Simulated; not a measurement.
All-electron atom: the actinium ion Ac+ in [Rn] 7s1.5 6d0.5 (fractional occupations, a model configuration).

Calculated with a radial shooting solver on a logarithmic mesh with Libxc functionals: Dirac Kohn-Sham, HCTH/407, spin-unpolarised, spherical densities, point nucleus; open shells are shared between the two j in proportion to 2j + 1.

Energy parts (eV):
part                       energy
total                  -702039.62
kinetic                 846610.11
electron-nucleus      -1799457.67
Hartree                 263444.63
exchange-correlation    -12636.69

Orbitals (lengths in bohr, moments of r in powers of bohr):
orbital  occ.  eigenvalue (eV)       <r^4>
1s1/2       2        -106873.5   2.330e-07
2s1/2       2        -19728.11  0.00003214
2p1/2       2        -19003.79  0.00001857
2p3/2       4        -15753.02  0.00003332
3s1/2       2        -4926.983    0.001147
3p1/2       2        -4598.380   0.0009787
3p3/2       4        -3855.616    0.001500
3d3/2       4        -3329.795   0.0009575
3d5/2       6        -3176.372    0.001084
4s1/2       2        -1230.461     0.02374
4p1/2       2        -1083.993     0.02440
4p3/2       4        -893.3564     0.03620
4d3/2       4        -658.3606     0.03887
4d5/2       6        -622.9641     0.04344
4f5/2       6        -314.4377     0.04999
4f7/2       8        -305.4982     0.05283
5s1/2       2        -269.7307      0.4566
5p1/2       2        -214.5192      0.5621
5p3/2       4        -171.5696      0.8446
5d3/2       4         -91.1148       1.552
5d5/2       6         -84.8707       1.758
6s1/2       2         -47.2740       11.56
6p1/2       2         -31.8685       19.24
6p3/2       4         -24.9764       31.29
6d3/2     0.2          -8.1657       202.5
6d5/2     0.3          -7.6715       241.4
7s1/2     1.5          -8.9288       480.2

The highest occupied level is 6d5/2 at -7.672 eV. Summed over all electrons, <r^2> = 85.63 bohr^2, which gives a Langevin (diamagnetic) susceptibility term of -67.8 x 10^-6 cm^3/mol. The density falls to 0.001 e/bohr^3 at r = 5.03 bohr.

Time and hardware: the calculation behind this took 0.21 s of wall time on one thread (processor not recorded).
